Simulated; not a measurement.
Be(OMe)2 (C2H6BeO2), relaxed as a singlet with RKS r2SCAN-D4/def2-SVP, starting from the GFN2-xTB geometry. Force threshold 0.02 eV/Å.

Start:

```csv
atom,x (Å),y (Å),z (Å)
Be1,-0.017,0.001,0.015
O2,-0.839,0.442,-1.007
C3,-1.642,0.880,-2.030
H4,-2.534,0.248,-2.113
H5,-1.100,0.844,-2.982
H6,-1.961,1.913,-1.850
O7,0.813,-0.440,1.029
C8,1.646,-0.880,2.026
H9,1.975,-1.906,1.824
H10,1.127,-0.865,2.993
H11,2.532,-0.237,2.095
```

Task: Estimate the energy that the relaxation releases and the steps that it takes.

Result: 0.03 eV, in 5 steps; 8.5 s on 4 threads of Arm Neoverse V1 on a shared host. No frequencies were taken in this run, so the end may be a saddle point.

Task: Does the start keep its bonding?

Result: By distances, no bond broke or formed. The bond that changes most is Be1–O7, from 1.38 to 1.40 Å (atoms count from 1).

Task: Predict the relaxed structure.

Result: 
```xyz
11

Be   -0.015    0.001    0.012
O    -0.851    0.447   -1.016
C    -1.652    0.885   -2.043
H    -2.560    0.260   -2.143
H    -1.121    0.856   -3.013
H    -1.986    1.928   -1.880
O     0.818   -0.445    1.043
C     1.656   -0.886    2.039
H     2.000   -1.921    1.852
H     1.152   -0.878    3.025
H     2.557   -0.248    2.124
```
Bond lengths: 2 × Be–O 1.40 Å; 2 × C–O 1.37 Å; 6 × C–H 1.11 Å.
